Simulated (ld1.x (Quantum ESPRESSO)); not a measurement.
## mendelevium (Md): TM pseudisation with PBE, scalar-relativistic reference atom.

```json
{
  "Element": "mendelevium (Md)",
  "Generator": "ld1.x (Quantum ESPRESSO) 7.5",
  "Type": "norm-conserving Troullier–Martins (Kleinman–Bylander form)",
  "Functional": "PBE",
  "Relativity": "scalar-relativistic",
  "Frozen core": "[Xe] 4f14 5d10 6s2",
  "Valence charge": "21",
  "Reference configuration": "5f12.5 6p6 6d0.5 7s2 7p0",
  "Partial waves": "7s (bound): rc 3.25 bohr; 6p (bound): rc 2.45 bohr; 6d (bound): rc 3.65 bohr; 5f (bound): rc 0.85 bohr",
  "Local potential": "all-electron potential smoothed inside 2.10 bohr (lloc = -1)",
  "Core correction": "Bessel-smoothed model core inside 0.60 bohr"
}
```

All-electron outer shells of the reference configuration (PBE, scalar-relativistic, ld1.x):

| shell | level (eV) | outermost node (bohr) | outermost maximum (bohr) |
| --- | --- | --- | --- |
| 5d | -144.57 | 0.37 | 0.67 |
| 6s | -64.39 | 0.65 | 1.12 |
| 6p | -27.14 | 0.75 | 1.36 |
| 5f | -8.00 | 0.36 | 0.81 |
| 7s | -4.62 | 1.46 | 3.07 |
| 7p | -1.02 | 1.94 | 4.82 |
| 6d | -0.99 | 0.89 | 2.25 |

What the tests gave:

| Item | Value |
| --- | --- |
| Cutoffs needed | 300 Ry and over 300 Ry (the cutoffs (Ry, on a coarse ladder) from which the occupation-weighted sum of valence levels, in a spherical-Bessel basis at the reference potential, stays within 10 and 1 mRy of its value at 400 Ry) |
| Ghost test | ghost state, extra bound levels that the all-electron valence spectrum of the same l lacks: s at -57.6 eV; a true bound ghost makes a file unfit for plane-wave use (spherical-Bessel basis up to 400 Ry, 20 bohr box) |
| Largest excitation error | -175 meV (all-electron minus pseudo) for 5f13 6p6 6d0 7s0 7p0, out of 7 test configurations |

Generation and tests took about 2.9 s on one core of a shared server CPU.
